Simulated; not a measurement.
All-electron atom: Rn+ in [Hg] 6p5. All-electron calculation, Dirac Kohn-Sham, PBE, spin-unpolarised, spherical densities, point nucleus; open shells are shared between the two j in proportion to 2j + 1. Program: a radial shooting solver on a logarithmic mesh with Libxc functionals.

Unscreened Slater integrals over Kohn-Sham orbitals (hartree). Large and small components are both included.

integral,value
"F0(6p3/2,6p3/2)",0.37017
"F2(6p3/2,6p3/2)",0.20079
"F0(6p3/2,6p1/2)",0.39181
"G2(6p3/2,6p1/2)",0.20415
"F0(6p3/2,6s1/2)",0.41469
"G1(6p3/2,6s1/2)",0.24271
"F0(6p3/2,5d5/2)",0.45812
"F2(6p3/2,5d5/2)",0.14080
"G1(6p3/2,5d5/2)",0.045127
"G3(6p3/2,5d5/2)",0.040957
"F0(6p1/2,6p1/2)",0.41929
"F0(6p1/2,6s1/2)",0.44942
"G1(6p1/2,6s1/2)",0.30210
"F0(6p1/2,5d5/2)",0.51037
"G3(6p1/2,5d5/2)",0.063957
"F0(6s1/2,6s1/2)",0.48907
"F0(6s1/2,5d5/2)",0.57792
"G2(6s1/2,5d5/2)",0.11338
"F0(5d5/2,5d5/2)",0.82568
"F2(5d5/2,5d5/2)",0.43554
"F4(5d5/2,5d5/2)",0.29374

Timing: the run behind this needed 0.23 s on one thread (processor not recorded).
